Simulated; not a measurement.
Reactions of C2H8BN, SMILES `BN(C)C`.

Isolated molecules relaxed with PBE0-D4/def2-TZVP; ΔE leaves out vibrations. CCSD(T)/CBS adds triple-zeta CCSD(T) − MP2 to the extrapolated MP2 energy (def2 sets, frozen cores). This one scheme is used for every species. Elements past krypton have def2 core potentials. For Ge, I outer-core shells are correlated without core-valence functions, which leaves a few kJ/mol of doubt a bond. Scalar relativity is left out up to krypton. One conformer a species, not always the lowest.

(1) Order these by ΔE at CCSD(T)/CBS, lowest first. (Estimate.)
A. `BN(C)C` + `CCCI` → `BCCI` + `CN(C)C`
B. `BN(C)C` + `O[SiH]([SiH3])Cl` → `BO[SiH]([SiH3])Cl` + `CNC`
C. `BN(C)C` + `[AlH2][SH]` → `B[S][AlH2]` + `CNC`
D. `BN(C)C` + `[NH2][AlH][OH]` → `C[O][AlH][NH2]` + `BNC`
E. `BN(C)C` + `CN[SiH2]N` → `BN[SiH2]NC` + `CNC`
F. `BN(C)C` + `C1[O][GeH2][O]1` → `[BH2][GeH]1[O]C[O]1` + `CNC`
G. `BN(C)C` + `C#[C][AlH2]` → `C#[C][AlH][CH3]` + `BNC`
H. `BN(C)C` + `CNCN` → `BN(C)CN` + `CNC`

Largest T1 diagnostic: 0.014, for `B[S][AlH2]`.

## Answers

(1) G (-16.2 kcal/mol), H (+1.5 kcal/mol), E (+5.3 kcal/mol), B (+7.3 kcal/mol), D (+10.1 kcal/mol), C (+19.5 kcal/mol), F (+40.9 kcal/mol), A (+43.4 kcal/mol).

Wall times of runs on species here (5 to 14 atoms): PBE0-D4/def2-TZVP relaxation (20 runs), 4.7 to 83 s each; PBE0-D4/def2-TZVP vibrational analysis (13 runs), 28 s to 5 min each. They ran on 2 to 4 threads of various AMD EPYC, Arm Neoverse and Intel Xeon processors (where recorded). Some hosts were shared, and the program was a development build.
